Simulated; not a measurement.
Ionisation ladder of strontium, from Sr to Sr4+. Each ion is in the ground configuration listed by NIST, and IE = E(next ion) - E(this ion). Method: Dirac Kohn-Sham, BLYP, spin-unpolarised, spherical densities, finite nucleus; open shells are shared between the two j in proportion to 2j + 1; Fermi nuclear charge, rms radius 4.224 fm; computed with a radial shooting solver on a logarithmic mesh with Libxc functionals.

species,configuration,E (hartree),"IE, Delta-SCF (eV)",-e(HOMO) (eV),HOMO,<r> HOMO (bohr),"IE, NIST (eV)",kind,error (eV)
Sr,[Kr] 5s2,-3180.24908,5.808,3.376,5s1/2,4.31,5.695,exp.,+0.114
Sr+,[Kr] 5s1,-3180.03562,11.125,8.368,5s1/2,3.87,11.030,exp.,+0.095
Sr2+,[Kr],-3179.62679,43.091,35.937,4p3/2,1.56,42.884,exp.,+0.208
Sr3+,[Ar] 3d10 4s2 4p5,-3178.04322,57.165,49.560,4p3/2,1.50,56.280,semi-emp.,+0.885
Sr4+,[Ar] 3d10 4s2 4p4,-3175.94246,72.003,63.994,4p3/2,1.45,71,semi-emp.,+1.303

Reference values: NIST Atomic Spectra Database (exp. = measured, semi-emp. = semi-empirical, theory = theoretical value adopted there). Errors are taken from the NIST values before rounding. The ionisation energy per charge of the ion left behind rises most, in proportion, at Sr2+ ([Kr]), from 5.562 to 14.364 eV. Against the entries that are not theoretical the mean signed error is +1.4 % and the largest +2.0 %. Spin polarisation and multiplet splitting are left out, so open shells lie too high by an amount that depends on their filling. Sharing an open shell by 2j + 1 raises it above the true ground level by a part of the spin-orbit splitting, which enters the differences from NIST.

Beside tabulated values, note that spin-unpolarised runs miss the spin-polarisation part of the exchange energy of open shells.

Timing: 6 timed runs behind this took 0.09 to 2.9 s of wall time each (median 0.095 s), on one thread (processor not recorded).
